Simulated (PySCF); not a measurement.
Job file and geometry (Å, from GFN2-xTB) of an NMR shielding run on `InChI=1S/C4H7.C3H9N.Al.2H/c1-3-4-2;1-4(2)3;;;/h3-4H,1H2,2H3;1-3H3;;;/b4-3+;;;;`, GIAO PBE0/pcSseg-1 NMR shielding, non-relativistic, gas phase in PySCF 2.14.0, density-fitted response routines; density fitting, a coarse starting grid and PySCF grid level 2 are the driver's defaults:

```
$ OMP_NUM_THREADS=1 python probes_run.py task.json out

{"job": {"kind": "nmr", "xc": "PBE0", "basis": "pcSseg-1"}, "charge": 0, "multiplicity": 1}
C      3.002456    -1.607925    -0.930198
C      2.498317    -0.479825    -0.086149
C      1.878111     0.596508    -0.557339
C      1.320216     1.703526     0.259968
Al    -0.651805     1.859518     0.712138
N     -1.516951     0.013735     0.407117
C     -1.412909    -0.371850    -0.990550
C     -2.914308     0.163568     0.782395
C     -0.863831    -0.962521     1.264487
H      2.794680    -1.428825    -1.983425
H      4.079150    -1.728819    -0.805608
H      2.533172    -2.549578    -0.638067
H      2.667244    -0.584036     0.979438
H      1.737200     0.687065    -1.630098
H      1.561671     2.657767    -0.235506
H      1.839266     1.734705     1.232889
H     -0.990391     1.974528     2.242396
H     -1.575108     2.668450    -0.265206
H     -1.802321     0.438693    -1.607066
H     -1.972472    -1.289680    -1.200007
H     -0.364542    -0.523160    -1.241575
H     -2.966511     0.496130     1.818507
H     -3.468038    -0.773986     0.668969
H     -3.367231     0.932553     0.157188
H     -0.883031    -0.595339     2.290917
H      0.176183    -1.066136     0.956887
H     -1.358115    -1.938641     1.217430
```

**Question.** What does the program print?

**Answer.** 
```
coarse grid: 21448 points
cycle   1  E = -574.0478311386  dE =  6.630e-01  |g| = 4.897e-01  |ddm| = 4.339e+00
cycle   2  E = -574.0456405458  dE =  2.191e-03  |g| = 5.144e-01  |ddm| = 1.012e+00
cycle   3  E = -574.1156725761  dE = -7.003e-02  |g| = 5.812e-02  |ddm| = 5.638e-01
cycle   4  E = -574.1163061657  dE = -6.336e-04  |g| = 3.338e-02  |ddm| = 8.367e-02
cycle   5  E = -574.1165651483  dE = -2.590e-04  |g| = 9.973e-03  |ddm| = 3.458e-02
cycle   6  E = -574.1165898207  dE = -2.467e-05  |g| = 2.723e-03  |ddm| = 1.145e-02
cycle   7  E = -574.1165915904  dE = -1.770e-06  |g| = 6.553e-04  |ddm| = 2.702e-03
final grid: 198040 points
cycle   8  E = -574.1696938807  dE = -6.674e-05  |g| = 1.078e-02  |ddm| = 4.283e-02
cycle   9  E = -574.1696864688  dE =  7.412e-06  |g| = 1.204e-02  |ddm| = 2.017e-02
cycle  10  E = -574.1697242070  dE = -3.774e-05  |g| = 1.155e-03  |ddm| = 1.106e-02
cycle  11  E = -574.1697244656  dE = -2.587e-07  |g| = 3.370e-04  |ddm| = 1.041e-03
cycle  12  E = -574.1697244881  dE = -2.251e-08  |g| = 9.239e-05  |ddm| = 3.448e-04
cycle  13  E = -574.1697244899  dE = -1.716e-09  |g| = 4.641e-05  |ddm| = 1.238e-04
cycle  14  E = -574.1697244904  dE = -5.102e-10  |g| = 7.245e-06  |ddm| = 4.053e-05
converged SCF energy = -574.1697244904

GIAO shielding tensors (ppm)
atom      isotropic    diamagn.    paramagn.     s11        s22        s33       span
  0 C      164.814     246.676     -81.862    153.311    154.124    187.006     33.695
  1 C       63.075     258.598    -195.523    -42.955     83.727    148.453    191.408
  2 C       43.618     258.025    -214.406    -69.832     54.575    146.111    215.943
  3 C      168.320     250.531     -82.211    142.356    165.478    197.126     54.770
  4 Al     403.158     798.413    -395.255    390.180    408.011    411.284     21.103
  5 N      226.262     322.003     -95.742    205.684    232.488    240.613     34.929
  6 C      141.095     252.408    -111.313    119.081    120.191    184.013     64.931
  7 C      138.316     246.296    -107.980    111.912    116.214    186.822     74.910
  8 C      141.582     252.785    -111.203    119.629    120.856    184.261     64.632
  9 H       30.073      29.918       0.155     26.867     29.451     33.901      7.034
 10 H       29.679      26.242       3.438     25.425     27.189     36.424     10.999
 11 H       29.936      30.105      -0.169     25.640     28.807     35.360      9.721
 12 H       26.371      34.758      -8.387     23.589     25.359     30.165      6.576
 13 H       25.642      34.660      -9.018     22.289     26.062     28.575      6.286
 14 H       30.378      30.139       0.239     26.243     28.258     36.632     10.389
 15 H       29.859      31.938      -2.079     26.271     28.747     34.559      8.288
 16 H       27.780      32.795      -5.015     24.537     26.710     32.093      7.556
 17 H       27.772      32.688      -4.916     24.379     26.773     32.165      7.785
 18 H       29.025      33.326      -4.301     25.361     26.702     35.012      9.651
 19 H       29.852      33.009      -3.158     26.154     27.522     35.878      9.724
 20 H       28.739      35.248      -6.509     22.870     28.196     35.150     12.280
 21 H       28.861      29.717      -0.856     24.460     26.972     35.150     10.690
 22 H       29.915      29.115       0.800     26.295     27.043     36.407     10.113
 23 H       28.908      29.671      -0.763     24.643     26.900     35.181     10.538
 24 H       29.023      33.483      -4.460     25.411     26.695     34.962      9.551
 25 H       28.382      35.251      -6.869     22.125     27.433     35.590     13.465
 26 H       29.844      33.056      -3.212     26.180     27.539     35.813      9.633
```

Size and cost of the density-fitted run: 250 basis functions, 70 s wall time on 1 thread of an Arm Neoverse V2, shared host; peak memory 1.2 GiB.
